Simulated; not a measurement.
Task: Ionisation ladder of nobelium, from No XXIII to No XLIV. Each ion is in the ground configuration listed by NIST, and IE = E(next ion) - E(this ion). All-electron calculation, scalar-relativistic Kohn-Sham, exchange-only LDA, spin-polarised, spherical densities, point nucleus; open shells are filled with parallel spins first (spin-orbit coupling, left out, can overturn this in heavy ions). Program: a radial shooting solver on a logarithmic mesh with Libxc functionals.

species              configuration  IE, Delta-SCF (eV)  <r> HOMO (bohr)
No XXIII                      [Hg]                   ?            0.966
No XXIV         [Xe] 4f14 5d10 6s1              526.53            0.958
No XXV              [Xe] 4f14 5d10              708.00            0.654
No XXVI              [Xe] 4f14 5d9              741.78            0.649
No XXVII             [Xe] 4f14 5d8              775.84            0.644
No XXVIII            [Xe] 4f14 5d7              810.12            0.638
No XXIX              [Xe] 4f14 5d6                   ?            0.633
No XXX               [Xe] 4f14 5d5                   ?            0.629
No XXXI              [Xe] 4f14 5d4              924.62            0.624
No XXXII             [Xe] 4f14 5d3              960.74            0.619
No XXXIII            [Xe] 4f14 5d2              997.07            0.615
No XXXIV             [Xe] 4f14 5d1              1033.5            0.610
No XXXV                  [Xe] 4f14              1252.1            0.565
No XXXVI    [Kr] 4d10 4f14 5s2 5p5              1291.4            0.562
No XXXVII   [Kr] 4d10 4f14 5s2 5p4                   ?            0.558
No XXXVIII  [Kr] 4d10 4f14 5s2 5p3              1379.1            0.556
No XXXIX    [Kr] 4d10 4f14 5s2 5p2              1419.4            0.552
No XL       [Kr] 4d10 4f14 5s2 5p1              1459.3            0.549
No XLI          [Kr] 4d10 4f14 5s2              1707.6            0.501
No XLII         [Kr] 4d10 4f14 5s1              1755.4            0.498
No XLIII            [Kr] 4d10 4f14              2087.3            0.281
No XLIV             [Kr] 4d10 4f13              2164.4            0.279

Estimate the withheld Delta-SCF values.

Result: No XXIII: 501.75 eV (NIST 496); No XXIX: 844.57 eV (NIST 840); No XXX: 888.76 eV (NIST 875); No XXXVII: 1330.2 eV (NIST 1300).

Time and hardware: 23 timed runs behind this took 0.23 to 0.35 s of wall time each (median 0.3 s), on one thread (processor not recorded).
